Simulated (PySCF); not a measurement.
**`ClC1=C=CCCCCC1`, C8H11Cl**

Geometry:
| atom | x (Å) | y (Å) | z (Å) |
| --- | --- | --- | --- |
| Cl1 | 1.242 | 2.340 | 1.980 |
| C2 | 0.954 | 1.957 | 0.300 |
| C3 | -0.183 | 2.246 | -0.282 |
| C4 | -1.319 | 2.040 | -0.904 |
| C5 | -1.988 | 0.694 | -0.765 |
| C6 | -1.123 | -0.369 | -0.090 |
| C7 | 0.165 | -0.768 | -0.849 |
| C8 | 1.515 | -0.410 | -0.209 |
| C9 | 1.957 | 1.052 | -0.358 |
| H10 | -1.780 | 2.795 | -1.552 |
| H11 | -2.941 | 0.807 | -0.218 |
| H12 | -2.272 | 0.357 | -1.780 |
| H13 | -1.751 | -1.263 | 0.044 |
| H14 | -0.868 | -0.031 | 0.929 |
| H15 | 0.158 | -1.861 | -0.981 |
| H16 | 0.134 | -0.354 | -1.873 |
| H17 | 2.296 | -1.045 | -0.659 |
| H18 | 1.493 | -0.668 | 0.864 |
| H19 | 2.954 | 1.200 | 0.083 |
| H20 | 2.023 | 1.312 | -1.426 |

Level of theory: PySCF, TDDFT CAM-B3LYP/aug-cc-pVDZ circular dichroism and optical rotation, one conformer, gas phase. Geometry: PBE0-D3(BJ)/def2-SVP.

No stereocentre is labelled: unless the shape is locked (an allene, a helicene, a hindered biaryl), the mirror image is equally populated and a measured rotation or CD is zero.

(1) Draw the ECD and absorption spectra from the lowest 12 states, each a Gaussian of half-width 0.2 eV at 1/e height.

Answers

(1) 
| E (eV) | λ (nm) | Δε (L mol⁻¹ cm⁻¹) | ε (L mol⁻¹ cm⁻¹) |
| --- | --- | --- | --- |
| 4.42 | 281 | -0.02 | 0.28 |
| 4.57 | 272 | -0.38 | 6.78 |
| 4.72 | 263 | -2.96 | 53.3 |
| 4.87 | 255 | -7.56 | 136 |
| 5.02 | 247 | -6.27 | 113 |
| 5.17 | 240 | -1.70 | 31.4 |
| 5.32 | 233 | -0.34 | 23.5 |
| 5.47 | 227 | -1.27 | 140 |
| 5.62 | 221 | -2.81 | 319 |
| 5.77 | 215 | -3.18 | 601 |
| 5.92 | 210 | -10.76 | 3310 |
| 6.07 | 204 | -28.73 | 9620 |
| 6.22 | 199 | -28.88 | 12200 |
| 6.37 | 195 | -9.88 | 9790 |
| 6.52 | 190 | +15.81 | 8730 |
| 6.67 | 186 | +10.15 | 18000 |
| 6.82 | 182 | -60.84 | 33800 |
| 6.97 | 178 | -76.26 | 29700 |
| 7.12 | 174 | -26.38 | 10900 |

Δε uses R in velocity form, ε uses f in length form. Only the states computed contribute, so the short-wavelength end is incomplete.

Time and hardware: the PySCF run behind this (20 atoms in its input) took 3.5 min of wall time on one thread of Arm Neoverse V2, with a peak memory of 1.5 GiB. The host was shared, so the time is rough.
